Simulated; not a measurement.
## larger H-ended C nanodots: computed trends

3 gas-phase species were relaxed and their properties computed with PBE-D3(BJ)/def2-SVP. The same level gave the geometry.

Orbital energies are measured against the vacuum level. The ionisation energy is E(N − 1) − E(N) at the parent's geometry.

A: C10H16 nanodot `C1C2CC3CC1CC(C2)C3` (26 atoms, charge 0, multiplicity 1)
B: C26H32 nanodot `C1C2CC34CC5CC67CC8CC1(C36)C1C3(C2)CC2CC1(C8)C7C(C5)(C2)C43` (58 atoms, charge 0, multiplicity 1)
C: C35H36 nanodot (71 atoms, charge 0, multiplicity 1)

```tsv
species	HOMO (eV)	LUMO (eV)	HOMO–LUMO gap (eV)	vertical ionisation energy (Delta-SCF) (eV)	dipole moment (D)
A	-6.50	0.41	6.91	8.95	0.00
B	-5.82	0.33	6.15	7.68	0.00
C	-5.53	0.14	5.67	7.29	0.00
```

The HOMO runs from -6.50 eV (A) to -5.53 eV (C), a spread of 0.97 eV. The LUMO runs from 0.14 eV (C) to 0.41 eV (A), a spread of 0.27 eV. The HOMO–LUMO gap runs from 5.67 eV (C) to 6.91 eV (A), a spread of 1.24 eV. The lowest empty orbitals of such cages are diffuse and def2-SVP has no diffuse functions, so the LUMO energies, their positive sign and spread, and the gaps depend on this basis; diffuse functions would lower the LUMOs and narrow the gaps. The vertical ionisation energy (Delta-SCF) runs from 7.29 eV (C) to 8.95 eV (A), a spread of 1.66 eV. The dipole moment is zero by symmetry for all three. The vertical ionisation energy (Delta-SCF) plus ε(HOMO) averages 2.02 eV, a measure of how far orbital energies of this functional are from removal energies.

Limits: lone species in the gas phase, one start for each with no search for lower structures at the DFT level, no frequency check at the DFT level, no zero-point, thermal or spin–orbit terms unless named. Members left out of the table because their bonds changed, their electronic state was unstable or doubtful, or their runs didn't finish: 1.

Codes: unnamed code.
